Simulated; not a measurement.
The numbers below are computed, except where a source is named.
Minus the highest occupied eigenvalue as an estimate of the ionisation energy, Nd20+ to Nd39+. The LB94 potential has the -1/r tail that LDA and GGA lack but no energy functional. Code: a radial shooting solver on a logarithmic mesh with Libxc functionals. Model: scalar-relativistic Kohn-Sham, LB94 model potential, spin-polarised, spherical densities, finite nucleus; open shells are filled with parallel spins first (spin-orbit coupling, left out, can overturn this in heavy ions); Fermi nuclear charge, rms radius 4.9123 fm.

species,configuration,HOMO,-e(HOMO) (eV),<r> (bohr),"IE, NIST (eV)",kind
Nd20+,[Kr] 4d4,4d up,600.90,0.617,602,theory
Nd21+,[Kr] 4d3,4d up,637.61,0.609,638,theory
Nd22+,[Kr] 4d2,4d up,674.98,0.601,678,theory
Nd23+,[Kr] 4d1,4d up,713.00,0.594,714,theory
Nd24+,[Kr],4p,869.28,0.576,859,theory
Nd25+,[Ar] 3d10 4s2 4p5,4p down,909.12,0.570,896,theory
Nd26+,[Ar] 3d10 4s2 4p4,4p down,949.55,0.564,939,theory
Nd27+,[Ar] 3d10 4s2 4p3,4p up,993.95,0.561,978,theory
Nd28+,[Ar] 3d10 4s2 4p2,4p up,1035.3,0.556,1049,theory
Nd29+,[Ar] 3d10 4s2 4p1,4p up,1077.1,0.551,1092,theory
Nd30+,[Ar] 3d10 4s2,4s,1207.5,0.533,1191,theory
Nd31+,[Ar] 3d10 4s1,4s up,1252.4,0.530,1238.4,semi-emp.
Nd32+,[Ar] 3d10,3d,2130.6,0.234,2134,theory
Nd33+,[Ar] 3d9,3d down,2224.7,0.232,2224,theory
Nd34+,[Ar] 3d8,3d down,2320.1,0.229,2321,theory
Nd35+,[Ar] 3d7,3d down,2416.8,0.227,2425,theory
Nd36+,[Ar] 3d6,3d down,2514.6,0.225,2525,theory
Nd37+,[Ar] 3d5,3d up,2634.7,0.222,2627,theory
Nd38+,[Ar] 3d4,3d up,2736.9,0.220,2758,theory
Nd39+,[Ar] 3d3,3d up,2840.3,0.218,2861,theory

Reference values: NIST Atomic Spectra Database (exp. = measured, semi-emp. = semi-empirical, theory = theoretical value adopted there). Open shells are spherical and high-spin; term and fine-structure splittings are not resolved. Spin-orbit splitting is averaged out at the scalar-relativistic level.

Time and hardware: 20 timed runs behind this took 0.18 to 0.42 s of wall time each (median 0.25 s), on one thread (processor not recorded).
